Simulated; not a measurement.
Kinetic energies: the exact non-interacting value of the Kohn-Sham orbitals and orbital-free approximations, as 100 (|E| - |E exact|)/|E exact|, negative where the magnitude is too small. Species: He+ 1s1; Si3+ [Ne] 3s1; Rf2+ [Rn] 5f14 7s2; Ag [Kr] 4d10 5s1. All-electron calculation, non-relativistic Kohn-Sham, exchange-only LDA, spin-polarised, spherical densities, point nucleus. Program: a radial shooting solver on a logarithmic mesh with Libxc functionals. Every spin shell is full or empty, so the densities are truly spherical. Functionals are evaluated on that one density, not self-consistently.

functional	He+	Si3+	Rf2+	Ag
exact (hartree)	1.91259	285.174	34318.0	5190.58
Thomas-Fermi	-8.64	-7.56	-4.23	-5.39
TF + vW	+91.36	+56.19	+28.15	+36.98
TF + vW/9	+2.47	-0.48	-0.63	-0.68
LC94	+1.99	+0.17	+0.04	+0.07
APBEK	+1.85	+0.30	+0.05	+0.12
revAPBEK	+2.74	+0.69	+0.17	+0.31
Perdew 92	+2.49	-0.46	-0.63	-0.67
Pearson	-2.57	-1.72	-0.76	-0.94
LKT	+62.19	+32.63	+14.42	+19.61
PG1	+54.82	+26.60	+11.21	+15.42

Timing: 4 timed runs behind this took 0.09 to 0.49 s of wall time each, on one thread (processor not recorded).
